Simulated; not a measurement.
Values are calculated unless marked as measured or tabulated.
The cobalt ion Co+, 26 electrons, occupied as [Ar] 3d7.5 4s0.5 (fractional occupations, a model configuration).

Level of theory: scalar-relativistic Kohn-Sham, SCAN, spin-unpolarised, spherical densities, finite nucleus; meta-GGA in the generalised Kohn-Sham scheme; Fermi nuclear charge, rms radius 3.7875 fm (a radial shooting solver on a logarithmic mesh with Libxc functionals).

Energy parts (hartree):
part                       energy
total                 -1393.21372
kinetic                1411.22691
electron-nucleus      -3331.78400
Hartree                 586.94153
exchange-correlation    -59.59817

Orbitals (lengths in bohr, moments of r in powers of bohr; <r^-3> diverges for s and p1/2; r(max) is where P^2 peaks):
orbital  occ.  eigenvalue (hartree)   r(max)     <r^2>  <r^-3>       <r^4>
1s          2             -280.2062  0.03679  0.004250       -  0.00004653
2s          2             -33.61128   0.2128   0.07674       -     0.01029
2p          6             -28.75492   0.1721   0.06208   550.2    0.007834
3s          2              -4.11608   0.6696    0.6940       -      0.7839
3p          6              -2.71149   0.6807    0.7935   68.03       1.115
3d        7.5              -0.53272   0.6771     1.591   5.665       7.307
4s        0.5              -0.42890    2.255     8.331       -       113.1

The highest occupied level is 4s at -11.671 eV. Summed over all electrons, <r^2> = 22.78 bohr^2, which gives a Langevin (diamagnetic) susceptibility term of -18 x 10^-6 cm^3/mol. The electron density at the nucleus is 1.735e+04 e/bohr^3 (large components only). The density falls to 0.001 e/bohr^3 at r = 3.64 bohr.

Run time: the calculation behind this took 0.08 s of wall time on one thread (processor not recorded).
